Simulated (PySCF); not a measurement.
C₂H₅N, triplet, at a GFN2-xTB geometry (a higher spin typed on purpose: for a closed-shell molecule this is an excited state). Base run: TPSS/6-31G* (PySCF).

Here is a job for PySCF.
```python
from pyscf import gto, scf, dft

mol = gto.M(
    atom='''
C     1.18220412   -0.18704546    0.00761715
N    -0.13698691    0.02812507    0.44949271
C    -1.19713933    0.18377426   -0.35550450
H     1.53745989    0.64718989   -0.61480816
H     1.83221410   -0.29239572    0.87664903
H     1.25623146   -1.08844880   -0.61795110
H    -1.93125172   -0.61564286   -0.33659213
H    -1.64613406    1.17204923   -0.36642255
''',
    basis='6-31g*',
    spin=2,
    verbose=4,
)

mf = dft.UKS(mol)
mf.xc = 'tpss'
mf.kernel()
```

Each row names what was changed in the base input (with any setting that the change needs).

```csv
change,ΔE vs base (kcal/mol),<S^2>,SCF cycles,dipole (D)
base,0.000,2.005,11,0.94
charge = -1; multiplicity = 2,8.26,0.753,11,-
charge = 1; multiplicity = 2,167.5,0.779,12,-
reference = restricted open-shell,1.47,2.000,10,0.94
charge = 2; multiplicity = 3,595.9,2.011,12,-
charge = 1; multiplicity = 2; reference = restricted open-shell,169.0,0.750,10,-
charge = -1; multiplicity = 2; reference = restricted open-shell,8.97,0.750,10,-
charge = 1; multiplicity = 4,235.3,3.757,11,-
charge = 0; multiplicity = 1,-2.40,0.000,10,1.01
charge = 1; multiplicity = 4; reference = restricted open-shell,237.5,3.750,10,-
charge = 0; multiplicity = 5,214.9,6.007,14,1.37
charge = 0; multiplicity = 7,495.7,12.007,18,2.08
charge = 0; multiplicity = 7; reference = restricted open-shell,502.0,12.000,33,3.38
```

Open shells are given as the SCF converged; they aren't shown to be the lowest states, and a large step between rows can be another state.

All states are at the same geometry, so the differences are vertical. Another spin state of an ion may lie lower. Anions depend strongly on diffuse functions, and one that lies above the neutral species isn't bound at this level. A row whose <S^2> is well above S(S+1) is a mixture of spin states.
